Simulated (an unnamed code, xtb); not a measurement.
## Relative energy of two structures of CH3AlFK

Structure I is `[CH3][Al]([F])[K]`, a singlet and structure II is a singlet given by its coordinates. Both are isolated molecules in the gas phase, relaxed with PBE-D3(BJ)/def2-SVP.

I (Å):

```xyz
7

C    -0.8808   -0.4494    3.1137
Al    0.3240   -0.2512    1.5291
F     1.6650   -1.3020    1.7057
K     0.2677    1.5867   -1.3086
H    -1.4080   -1.4292    3.0609
H    -0.3090   -0.4412    4.0678
H    -1.6554    0.3451    3.1603
```

II (Å):

```xyz
7

C     0.5263   -0.3157    2.8531
Al   -1.1393   -0.8369    2.2009
F    -1.8127    0.4712    1.2285
K     0.4875    1.4078    0.6115
H    -1.9342   -2.2018    1.9241
H     0.6447    0.6748    3.3514
H     1.2007   -1.0523    3.3311
```

Close contacts (Å): C1–Al2 1.86, C1–K4 2.83, Al2–F3 1.76, Al2–K4 3.20, F3–K4 2.56, C1–H6 1.12, C1–H7 1.11, Al2–H5 1.60, K4–H6 2.84.

Question: Which of the two would you expect CCSD(T)/def2-TZVP electronic energies to favour?

Answer: Structure I; the calculation gives E(II) − E(I) = +4.6 kcal/mol.

The same difference at several levels:

| level | geometry | E(II) − E(I) (kcal/mol) | departure from the last row (kcal/mol) | job, with rough time for the two |
| --- | --- | --- | --- | --- |
| PBE-D3(BJ)/def2-SVP | PBE-D3(BJ)/def2-SVP | +4.2 | −0.4 | optimisation, 35 s |
| HF/def2-TZVP | PBE-D3(BJ)/def2-SVP | +8.8 | +4.2 | part of the CCSD(T) run |
| MP2/def2-TZVP | PBE-D3(BJ)/def2-SVP | +2.3 | −2.2 | part of the CCSD(T) run |
| CCSD(T)/def2-TZVP | PBE-D3(BJ)/def2-SVP | +4.6 |  | single point, 56 s |

The levels shown agree on the order. The largest departure from CCSD(T)/def2-TZVP is that of HF/def2-TZVP, 4.2 kcal/mol. Levels run at GFN2-xTB geometries aren't shown.

With harmonic frequencies from PBE-D3(BJ)/def2-SVP (ideal gas, rigid rotor, one conformer each, 298.15 K, 1 atm): on the last row, ΔE + ΔZPE = +2.0 kcal/mol. A mode under 50 cm⁻¹ makes harmonic enthalpies and free energies unreliable, so none is given.

The correlated steps freeze 12 core orbitals; the last core shell of K is correlated, in a basis made for valence electrons. Run with the unnamed code; the last row on 2 threads of Arm Neoverse V1 on a shared host.

Cost: 11 timed runs behind this (inputs of 7 atoms), on 2 threads of Arm Neoverse V1. The machines were shared, so the times are rough. The unnamed code was a development build.
